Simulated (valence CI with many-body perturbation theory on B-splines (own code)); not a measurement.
# Rn³⁵⁺: calculated level list

Method: configuration interaction combined with many-body perturbation theory (CI+MBPT): five valence electrons over a frozen Dirac-Fock core [Kr] 4d10, a basis of 7 s, 7 p, 7 d, 7 f, 4 g, 2 h functions for each j, with the one-electron correlation potential Σ1, the two-electron term Σ2, the three-electron term Σ3, Breit, model QED; selected CI, second order for the rest, scaled by the run's own slope (own B-spline code, finite nucleus).

The last digits are not significant, and no measured levels were compared; by estimate large intervals hold to a few tenths of a per cent, small ones and those within an open d or f shell to about a per cent. Among the levels kept, up to 960 cm⁻¹ of a level comes from second order outside the variational space, and about a tenth of that is noise between levels of different J, which matters for small intervals. Only levels of the ground parity were solved; by the run's estimate the other parity begins above the list, which can be wrong where configurations are misplaced.

Levels 1 to 45 of 194, with energies above the lowest level, (4f5/2^5) J=5/2. "Leading %" is the weight of the configuration and term that name the level; weights of strongly mixed levels are sums over their largest components and can fall short. In the jj column 3d3/2^4 stands for four electrons in 3d with j = 3/2. Lifetimes count E1, E2, E3, M1 and M2 decay at the calculated energies, and are blank where another channel may lead or the interval is too uncertain; long ones can be off by a factor of two.

| No. | Configuration | Term | J | E (cm⁻¹) | Leading % | Lifetime | Second component | g | Leading jj |
| --- | --- | --- | --- | --- | --- | --- | --- | --- | --- |
| 1 | 4f⁵ | ⁴G° | 5/2 | 0.0 | 36 |  | 33 % 4f⁵ ⁶H° | 0.619 | 4f5/2^5 (84 %) |
| 2 | 4f⁵ | ⁶H° | 7/2 | 45258 | 59 | 210 μs | 29 % 4f⁵ ⁴G° | 0.918 | 4f5/2^4 4f7/2 (86 %) |
| 3 | 4f⁵ | ⁶H° | 5/2 | 57144 | 29 | 218 μs | 20 % 4f⁵ ⁶F° | 0.956 | 4f5/2^4 4f7/2 (78 %) |
| 4 | 4f⁵ | ⁶F° | 3/2 | 61944 | 45 | 397 μs | 31 % 4f⁵ ⁴F° | 0.880 | 4f5/2^4 4f7/2 (90 %) |
| 5 | 4f⁵ | ⁶F° | 1/2 | 69217 | 59 | 31.8 ms | 28 % 4f⁵ ⁴D° | -0.321 | 4f5/2^4 4f7/2 (77 %) |
| 6 | 4f⁵ | ⁶H° | 9/2 | 72741 | 60 | 783 μs | 12 % 4f⁵ ⁴G° | 1.039 | 4f5/2^4 4f7/2 (56 %) |
| 7 | 4f⁵ | ²L° | 15/2 | 84410 | 23 |  | 21 % 4f⁵ ⁴M° | 1.015 | 4f5/2^4 4f7/2 (93 %) |
| 8 | 4f⁵ | ⁶H° | 11/2 | 86835 | 40 | 7.26 ms | 22 % 4f⁵ ⁴I° | 1.072 | 4f5/2^4 4f7/2 (64 %) |
| 9 | 4f⁵ | ⁶F° | 7/2 | 89484 | 42 | 445 μs | 20 % 4f⁵ ⁴F° | 1.208 | 4f5/2^4 4f7/2 (52 %) |
| 10 | 4f⁵ | ⁴I° | 13/2 | 93475 | 26 | 49.4 ms | 22 % 4f⁵ ⁶H° | 1.062 | 4f5/2^4 4f7/2 (71 %) |
| 11 | 4f⁵ | ⁶F° | 9/2 | 107800 | 32 | 1.28 ms | 16 % 4f⁵ ⁴G° | 1.216 | 4f5/2^4 4f7/2 (57 %) |
| 12 | 4f⁵ | ⁶F° | 5/2 | 118690 | 48 | 98.7 μs | 13 % 4f⁵ ²F° | 1.195 | 4f5/2^3 4f7/2^2 (68 %) |
| 13 | 4f⁵ | ⁴G° | 11/2 | 124330 | 26 | 715 μs | 21 % 4f⁵ ⁶F° | 1.201 | 4f5/2^4 4f7/2 (47 %) |
| 14 | 4f⁵ | ⁴I° | 9/2 | 128690 | 39 | 85.1 μs | 18 % 4f⁵ ²H° | 0.961 | 4f5/2^3 4f7/2^2 (74 %) |
| 15 | 4f⁵ | ⁴P° | 5/2 | 130140 | 21 | 87.0 μs | 17 % 4f⁵ ⁶P° | 1.115 | 4f5/2^3 4f7/2^2 (62 %) |
| 16 | 4f⁵ | ⁴M° | 15/2 | 130470 | 32 | 240 μs | 31 % 4f⁵ ⁶H° | 1.088 | 4f5/2^3 4f7/2^2 (87 %) |
| 17 | 4f⁵ | ⁴F° | 3/2 | 132390 | 55 | 97.5 μs | 32 % 4f⁵ ⁶F° | 0.700 | 4f5/2^3 4f7/2^2 (86 %) |
| 18 | 4f⁵ | ⁴K° | 11/2 | 135010 | 36 | 177 μs | 19 % 4f⁵ ⁶H° | 1.050 | 4f5/2^3 4f7/2^2 (63 %) |
| 19 | 4f⁵ | ⁴L° | 13/2 | 135580 | 39 | 235 μs | 39 % 4f⁵ ⁶H° | 1.031 | 4f5/2^3 4f7/2^2 (66 %) |
| 20 | 4f⁵ | ²P° | 1/2 | 144250 | 63 | 97.6 μs | 27 % 4f⁵ ⁶F° | 0.344 | 4f5/2^3 4f7/2^2 (74 %) |
| 21 | 4f⁵ | ⁶P° | 3/2 | 145120 | 39 | 560 μs | 33 % 4f⁵ ⁴P° | 1.800 | 4f5/2^4 4f7/2 (54 %) |
| 22 | 4f⁵ | ⁴M° | 17/2 | 147200 | 57 | 232 μs | 19 % 4f⁵ ⁴L° | 1.013 | 4f5/2^3 4f7/2^2 (98 %) |
| 23 | 4f⁵ | ⁴H° | 7/2 | 148240 | 31 | 137 μs | 26 % 4f⁵ ⁴G° | 0.989 | 4f5/2^3 4f7/2^2 (74 %) |
| 24 | 4f⁵ | ²G° | 7/2 | 155260 | 32 | 98.4 μs | 28 % 4f⁵ ⁴G° | 0.954 | 4f5/2^3 4f7/2^2 (60 %) |
| 25 | 4f⁵ | ⁴I° | 9/2 | 163340 | 27 | 170 μs | 22 % 4f⁵ ⁶F° | 1.016 | 4f5/2^3 4f7/2^2 (55 %) |
| 26 | 4f⁵ | ⁴L° | 15/2 | 163590 | 52 | 339 μs | 24 % 4f⁵ ⁴K° | 1.000 | 4f5/2^3 4f7/2^2 (90 %) |
| 27 | 4f⁵ | ⁴G° | 9/2 | 163650 | 30 | 234 μs | 25 % 4f⁵ ⁴H° | 1.050 | 4f5/2^3 4f7/2^2 (78 %) |
| 28 | 4f⁵ | ⁴M° | 19/2 | 166010 | 43 | 7.13 ms | 27 % 4f⁵ ²N° | 1.044 | 4f5/2^3 4f7/2^2 (86 %) |
| 29 | 4f⁵ | ⁴H° | 11/2 | 169420 | 27 | 342 μs | 21 % 4f⁵ ⁴I° | 1.085 | 4f5/2^3 4f7/2^2 (76 %) |
| 30 | 4f⁵ | ²N° | 21/2 | 170790 | 44 | 750 ms | 33 % 4f⁵ ⁴M° | 1.054 | 4f5/2^3 4f7/2^2 (92 %) |
| 31 | 4f⁵ | ⁴G° | 5/2 | 171890 | 22 | 107 μs | 21 % 4f⁵ ²D° | 0.976 | 4f5/2^3 4f7/2^2 (44 %) |
| 32 | 4f⁵ | ⁴K° | 13/2 | 173050 | 56 | 382 μs | 28 % 4f⁵ ²K° | 0.967 | 4f5/2^3 4f7/2^2 (87 %) |
| 33 | 4f⁵ | ²M° | 17/2 | 173920 | 44 | 28.9 ms | 28 % 4f⁵ ²L° | 1.009 | 4f5/2^3 4f7/2^2 (94 %) |
| 34 | 4f⁵ | ⁴F° | 5/2 | 177430 | 48 | 192 μs | 21 % 4f⁵ ⁴G° | 0.995 | 4f5/2^3 4f7/2^2 (70 %) |
| 35 | 4f⁵ | ⁴I° | 13/2 | 177770 | 34 | 243 μs | 24 % 4f⁵ ²K° | 1.072 | 4f5/2^3 4f7/2^2 (89 %) |
| 36 | 4f⁵ | ⁴P° | 3/2 | 178220 | 29 | 216 μs | 20 % 4f⁵ ²D° | 1.287 | 4f5/2^3 4f7/2^2 (54 %) |
| 37 | 4f⁵ | ⁴D° | 7/2 | 179820 | 33 | 220 μs | 30 % 4f⁵ ⁶P° | 1.394 | 4f5/2^3 4f7/2^2 (66 %) |
| 38 | 4f⁵ | ⁴F° | 9/2 | 186000 | 26 | 140 μs | 18 % 4f⁵ ²G° | 1.087 | 4f5/2^3 4f7/2^2 (75 %) |
| 39 | 4f⁵ | ²K° | 15/2 | 188360 | 28 | 125 μs | 27 % 4f⁵ ⁶H° | 1.103 | 4f5/2^3 4f7/2^2 (48 %) |
| 40 | 4f⁵ | ²I° | 11/2 | 188450 | 26 | 193 μs | 21 % 4f⁵ ⁴K° | 1.041 | 4f5/2^3 4f7/2^2 (42 %) |
| 41 | 4f⁵ | ⁴G° | 5/2 | 192410 | 33 | 86.7 μs | 31 % 4f⁵ ⁶P° | 1.151 | 4f5/2^3 4f7/2^2 (76 %) |
| 42 | 4f⁵ | ⁴I° | 11/2 | 196600 | 38 | 70.0 μs | 18 % 4f⁵ ²H° | 1.007 | 4f5/2^2 4f7/2^3 (58 %) |
| 43 | 4f⁵ | ⁴G° | 7/2 | 196660 | 42 | 102 μs | 17 % 4f⁵ ⁴H° | 1.024 | 4f5/2^3 4f7/2^2 (68 %) |
| 44 | 4f⁵ | ⁶H° | 13/2 | 200080 | 30 | 69.9 μs | 25 % 4f⁵ ⁴L° | 1.056 | 4f5/2^2 4f7/2^3 (61 %) |
| 45 | 4f⁵ | ²D° | 3/2 | 201140 | 22 | 220 μs | 22 % 4f⁵ ²P° | 1.355 | 4f5/2^3 4f7/2^2 (84 %) |

Where two levels of one J and parity lie close, their mixing, g and order are uncertain.

The ionisation energy to 4f⁴ ⁵I4 of the next ion comes out as 1441.5 eV (NIST: 1460 ± 70 eV (theoretical)). All 194 levels together are meant to be complete up to 516530 cm⁻¹.

The calculation behind this took 6.7 min (wall time) on one thread of Intel Xeon at 2.3 GHz. The host was shared, so the time is rough.
